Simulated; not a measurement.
Program: an electronic-structure code.

The input (input.yaml):

```yaml
crystal:
  periodic: [false, false, false]
  atoms:
    - { symbol: W, position_ang: [0.087039, 0.048884, -0.008892] }
    - { symbol: O, position_ang: [-0.075457, 0.039063, 1.873216] }
    - { symbol: H, position_ang: [-0.912181, 0.12437, 2.365864] }
    - { symbol: O, position_ang: [1.96778, -0.2324, 0.136149] }
    - { symbol: H, position_ang: [2.372293, -1.12038, 0.217567] }
    - { symbol: O, position_ang: [-0.23226, 1.926911, 0.007277] }
    - { symbol: H, position_ang: [-0.479482, 2.376696, -0.824812] }
    - { symbol: H, position_ang: [-1.533702, -0.515027, 0.204393] }
    - { symbol: F, position_ang: [0.158356, -1.804892, -0.506927] }
    - { symbol: F, position_ang: [-0.399086, 0.290575, -1.826435] }
basis:
  gaussian: { orbitals: def2-SVP }
hamiltonian:
  xc: pbe
md:
  timestep: 0.5
  n_steps: 25
  ensemble: nvt_langevin
  temperature: 100000.0
  initial_velocities: maxwell_boltzmann
  seed: 328094
  friction: 0.05
```

Launched with:

```bash
$ dft run input.yaml --threads 4 --pin off --max-ram 5120MiB --backend cpu --events-out ev --progress --plain --runs-dir out
```

Task: What happens when this is run, and what is wrong with the input?

Result: The starting temperature is far beyond what bonds survive. The program accepted the input, but its numbers aren't properties of this system. All steps were run.

```
md step     0: t =     0.00 fs  T = 90000.0 K  F+E_penalty+E_count = -13451.63012304 eV  E_kin = 116.333999 eV  (34 SCF iters)
md step     1: t =     0.50 fs  T = 87521.7 K  F+E_penalty+E_count = -13449.75652497 eV  E_kin = 113.130537 eV  (39 SCF iters)
md step     2: t =     1.00 fs  T = 91060.4 K  F+E_penalty+E_count = -13444.96602253 eV  E_kin = 117.704703 eV  (39 SCF iters)
md step     3: t =     1.50 fs  T = 90617.2 K  F+E_penalty+E_count = -13442.76136630 eV  E_kin = 117.131738 eV  (41 SCF iters)
md step     4: t =     2.00 fs  T = 88883.2 K  F+E_penalty+E_count = -13444.11073681 eV  E_kin = 114.890421 eV  (49 SCF iters)
md step     5: t =     2.50 fs  T = 84780.0 K  F+E_penalty+E_count = -13444.07272533 eV  E_kin = 109.586581 eV  (57 SCF iters)
md step     6: t =     3.00 fs  T = 91611.7 K  F+E_penalty+E_count = -13441.81635486 eV  E_kin = 118.417340 eV  (56 SCF iters)
md step     7: t =     3.50 fs  T = 85441.8 K  F+E_penalty+E_count = -13438.07616147 eV  E_kin = 110.442122 eV  (45 SCF iters)
md step     8: t =     4.00 fs  T = 81606.6 K  F+E_penalty+E_count = -13433.91455291 eV  E_kin = 105.484657 eV  (44 SCF iters)
md step     9: t =     4.50 fs  T = 86239.9 K  F+E_penalty+E_count = -13429.47541295 eV  E_kin = 111.473711 eV  (48 SCF iters)
md step    10: t =     5.00 fs  T = 93353.4 K  F+E_penalty+E_count = -13425.66034321 eV  E_kin = 120.668596 eV  (58 SCF iters)
md step    11: t =     5.50 fs  T = 84352.0 K  F+E_penalty+E_count = -13423.38329827 eV  E_kin = 109.033344 eV  (60 SCF iters)
md step    12: t =     6.00 fs  T = 87715.5 K  F+E_penalty+E_count = -13422.28891393 eV  E_kin = 113.381084 eV  (62 SCF iters)
md step    13: t =     6.50 fs  T = 89046.3 K  F+E_penalty+E_count = -13422.01511842 eV  E_kin = 115.101232 eV  (380 SCF iters)
md step    14: t =     7.00 fs  T = 86574.6 K  F+E_penalty+E_count = -13422.68295426 eV  E_kin = 111.906346 eV  (79 SCF iters)
md step    15: t =     7.50 fs  T = 80191.6 K  F+E_penalty+E_count = -13424.01595925 eV  E_kin = 103.655625 eV  (69 SCF iters)
md step    16: t =     8.00 fs  T = 68210.8 K  F+E_penalty+E_count = -13425.48606600 eV  E_kin = 88.169286 eV  (126 SCF iters)
md step    17: t =     8.50 fs  T = 78274.6 K  F+E_penalty+E_count = -13426.79991658 eV  E_kin = 101.177693 eV  (87 SCF iters)
md step    18: t =     9.00 fs  T = 69099.7 K  F+E_penalty+E_count = -13427.52258869 eV  E_kin = 89.318237 eV  (83 SCF iters)
md step    19: t =     9.50 fs  T = 75476.4 K  F+E_penalty+E_count = -13427.74567506 eV  E_kin = 97.560795 eV  (74 SCF iters)
md step    20: t =    10.00 fs  T = 89036.8 K  F+E_penalty+E_count = -13427.89885431 eV  E_kin = 115.088914 eV  (75 SCF iters)
md step    21: t =    10.50 fs  T = 96153.9 K  F+E_penalty+E_count = -13427.88981555 eV  E_kin = 124.288506 eV  (76 SCF iters)
md step    22: t =    11.00 fs  T = 84712.3 K  F+E_penalty+E_count = -13427.71884320 eV  E_kin = 109.499105 eV  (76 SCF iters)
md step    23: t =    11.50 fs  T = 84258.5 K  F+E_penalty+E_count = -13427.59500682 eV  E_kin = 108.912516 eV  (67 SCF iters)
md step    24: t =    12.00 fs  T = 77382.1 K  F+E_penalty+E_count = -13427.52295809 eV  E_kin = 100.024072 eV  (73 SCF iters)
md step    25: t =    12.50 fs  T = 82225.0 K  F+E_penalty+E_count = -13427.44882293 eV  E_kin = 106.283970 eV  (681 SCF iters)
Total energy: -13427.44890813 eV, -493.4496459220 hartree
Atom 0 at     0.012369     0.122557     0.262846 Å, force     8.308323     3.965147    -3.009986 eV/Å
Atom 1 at     1.616058    -0.050234     1.461669 Å, force    -1.731998     1.761887    -3.526556 eV/Å
Atom 2 at    -1.852135    -2.579011     4.823630 Å, force     0.560491     0.058053    -0.328585 eV/Å
Atom 3 at     2.529559     0.686452    -0.001967 Å, force    -3.377509    -1.963396     2.379743 eV/Å
Atom 4 at    -0.004249    -1.599425     2.944818 Å, force    -0.444383     0.154875     0.165069 eV/Å
Atom 5 at     0.056045     1.764232    -0.488966 Å, force    -1.819679    -1.893570     3.801385 eV/Å
Atom 6 at    -0.375493     1.327796    -5.490783 Å, force     0.033129    -0.039401     0.117875 eV/Å
Atom 7 at    -0.983154    -5.090138     6.925916 Å, force    -0.074119     0.210013    -0.175085 eV/Å
Atom 8 at    -0.334747    -1.737572     0.310420 Å, force    -1.016171    -0.095359    -0.616379 eV/Å
Atom 9 at     0.345095     0.496774    -2.093482 Å, force    -0.438085    -2.158249     1.192518 eV/Å
Dipole moment:    -0.872339    -0.230920     0.283355 e Å
```

Cost: the PBE/def2-SVP dynamics run behind this (10 atoms in its input) took 66 s (wall time) on 4 threads of Arm Neoverse V2, with a peak memory of 0.23 GiB. The host was shared with other jobs. The program was a development build.
